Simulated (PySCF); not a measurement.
## Finite-field polarisability of At- (astatine, charge -1)

[Rn], closed-shell 1S. Computed with PySCF 2.14 in aug-cc-pVDZ-PP with ECP60MDF (5s4p3d, 32 functions), with scalar relativity through the core potential. Frozen: 5s2 5p6 5d10. Energy changes in a uniform field (μhartree):

| axis | F (au) | HF | MP2 | CCSD | CCSD(T) |
| --- | --- | --- | --- | --- | --- |
| x | 0.0018 | -96.301 | -100.351 | -101.412 | -102.277 |
| x | 0.0036 | -385.319 | -401.526 | -405.781 | -409.245 |

Problem. Derive α along x at CCSD(T) from the two fields.

Solution. With ΔE = −αF²/2 − γF⁴/24, α = −(16 ΔE(F) − ΔE(2F))/(6F²) = 63.13 bohr³.

Problem. And the mean polarisability at each level?

Solution. HF 59.44, MP2 61.94, CCSD 62.59, CCSD(T) 63.13 bohr³.

The polarisability of an anion needs two sets of diffuse s and p functions; this basis lacks them, so these values show the method and not the converged property.

A double-zeta set is small for polarisabilities.
